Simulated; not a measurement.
All-electron atom: Rg0.25+ in [Rn] 5f14 6d10 7s(up 0.75, down 0) (fractional occupations, a model configuration). All-electron calculation, scalar-relativistic Kohn-Sham, PBEsol, spin-polarised, spherical densities, finite nucleus; Fermi nuclear charge, rms radius 6.05 fm (estimated from 0.836 A^(1/3) + 0.57 fm). Program: a radial shooting solver on a logarithmic mesh with Libxc functionals.

X-ray form factor f0, the Fourier transform of the density (f0(0) = 110.75):

| sin(theta)/lambda (1/angstrom) | f0 (electrons) |
|---|---|
| 0.05 | 109.406 |
| 0.1 | 105.792 |
| 0.15 | 100.830 |
| 0.2 | 95.382 |
| 0.25 | 89.988 |
| 0.3 | 84.897 |
| 0.4 | 75.860 |
| 0.5 | 68.249 |
| 0.6 | 61.813 |
| 0.8 | 51.627 |
| 1 | 44.105 |
| 1.25 | 37.294 |
| 1.5 | 32.241 |
| 2 | 24.461 |

Cost: the calculation behind this took 0.48 s of wall time on one thread (processor not recorded).
